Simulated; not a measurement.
Program: an electronic-structure code. Geometries: PBE0-D4/def2-TZVP. ΔE: electronic, gas phase. CCSD(T)/CBS is the MP2 limit (def2-TZVPP, def2-QZVPP) plus CCSD(T) − MP2 in def2-TZVPP, frozen cores. DFT in def2-TZVPP. For Ge outer-core shells are correlated without core-valence functions, which leaves a few kJ/mol of doubt a bond. Scalar relativity is left out up to krypton. Each species was taken in one conformer, which may not be the lowest.

Reaction (formal exchange of groups at a Ge–Ge bond): `[GeH3][GeH2][SiH2][GeH2][GeH3]` + `B1CBO1` → `[GeH3][CH]1BOB1` + `[GeH3][SiH2][GeH2][GeH3]`

`[GeH3][GeH2][SiH2][GeH2][GeH3]`:

Z-matrix (Å, degrees):
```
Ge
Ge 1 2.424
H 1 1.538 2 109.8
H 1 1.538 2 110.0 3 119.2
H 1 1.537 2 111.2 3 -120.3
Si 2 2.379 1 109.9 3 -60.4
H 2 1.540 1 109.8 3 176.8
H 2 1.541 1 108.7 3 59.0
Ge 6 2.379 2 108.1 1 49.0
H 6 1.489 2 109.6 1 -71.5
H 6 1.489 2 110.5 1 169.0
Ge 9 2.424 6 109.9 2 49.0
H 9 1.541 6 109.2 2 -70.2
H 9 1.540 6 111.3 2 170.8
H 12 1.538 9 111.2 6 179.2
H 12 1.538 9 109.7 6 -60.6
H 12 1.538 9 110.1 6 58.6
```

`B1CBO1`:

```xyz
8

B     0.764   -0.688    0.107
C     0.243    0.791   -0.011
B    -1.021   -0.141   -0.071
O    -0.442   -1.294    0.456
H     1.752   -1.304   -0.155
H     0.539    1.510   -0.769
H     0.283    1.245    0.985
H    -2.118   -0.119   -0.541
```

`[GeH3][CH]1BOB1`:

```xyz
11

Ge    1.410    0.644   -0.324
C    -0.530    0.412   -0.171
B    -0.936   -0.284    1.170
O    -0.889   -1.613    0.745
B    -0.979   -1.044   -0.526
H     1.847    1.877    0.485
H     1.789    0.853   -1.801
H     2.122   -0.606    0.218
H    -1.013    1.307   -0.560
H    -1.363    0.055    2.231
H    -1.457   -1.601   -1.467
```

`[GeH3][SiH2][GeH2][GeH3]`:

```xyz
14

Ge    1.781    1.275    0.977
Si   -0.047    1.591   -0.512
Ge   -0.736   -0.510   -1.389
Ge   -1.212   -2.050    0.421
H     2.932    0.550    0.259
H     2.309    2.615    1.515
H     1.339    0.410    2.170
H     0.348    2.516   -1.611
H    -1.183    2.204    0.230
H     0.391   -1.098   -2.260
H    -1.985   -0.352   -2.276
H     0.066   -2.303    1.238
H    -1.727   -3.395   -0.118
H    -2.277   -1.452    1.355
```

| level | ΔE (kcal/mol) | difference from CCSD(T)/CBS |
| --- | --- | --- |
| BLYP-D4 | 8.9 | 1.6 |
| r2SCAN-D4 | 8.0 | 0.7 |
| B97M-V | 6.1 | -1.2 |
| r2SCAN0-D4 | 8.2 | 0.9 |
| PBE | 8.4 | 1.1 |
| r2SCAN0 | 7.8 | 0.5 |
| BHLYP | 7.3 | 0.0 |
| RPA@PBE/def2-TZVPP | 5.9 | -1.4 |
| HF/def2-SVP | 5.7 | -1.6 |
| MP2/def2-SVP | 6.0 | -1.3 |
| CCSD(T)/def2-SVP | 6.4 | -0.9 |
| SCS-MP2/def2-TZVPP | 5.9 | -1.4 |
| CCSD(T)/def2-TZVPP | 6.8 | -0.5 |
| HF/def2-QZVPP | 5.5 | -1.8 |
| SCS-MP2/def2-QZVPP | 6.0 | -1.3 |
| CCSD/CBS(def2) | 7.4 | 0.1 |
| CCSD(T)/CBS | 7.3 | 0 |

Largest T1 diagnostic among the species: 0.014.

Leaving LDA and LC-ωPBE aside and taking each functional with its dispersion term where it has one, the values, not all of them listed here, spread over 2.9 kcal/mol, from B97M-V to PBE-D4. In def2-TZVPP, CCSD(T) changes the Hartree–Fock value by +1.1 kcal/mol (the triples alone add −0.1 kcal/mol) and MP2 changes it by +0.8 kcal/mol. At CCSD(T), def2-SVP lies −0.9 kcal/mol from the extrapolated value and def2-TZVPP −0.5 kcal/mol.

CCSD(T)/CBS has its own doubt, a few kJ/mol and more with outer-core shells, so smaller differences from it don't rank the levels.

Wall-clock times of runs on species here (8 to 17 atoms): LC-wPBE/def2-TZVPP single point (2 runs), 1.7 to 2 s each on 2 to 4 threads; BLYP-D4/def2-TZVPP single point (4 runs), 1.4 to 2.1 s each on 2 to 6 threads, plus one NVIDIA H100 GPU for 2 of the runs; r2SCAN-D4/def2-TZVPP single point (4 runs), 2.4 to 3.7 s each on 2 to 6 threads, plus one NVIDIA H100 GPU for 2 of the runs; CCSD(T)/def2-SVP single point (4 runs), 1.1 to 5 s each on 2 to 6 threads, plus one NVIDIA H100 GPU for 2 of the runs; PBE0-D4/def2-TZVP relaxation (4 runs), 9.5 to 35 s each on 2 to 6 threads, plus one NVIDIA H100 GPU for 2 of the runs; PBE0-D4/def2-TZVP vibrational analysis (3 runs), 45 s to 5.2 min each on 2 to 4 threads, plus one NVIDIA H100 GPU for one of the runs. They ran on Arm Neoverse V1 or Intel Xeon 6975P-C (where recorded). Some hosts and some GPUs were shared, and the program was a development build.
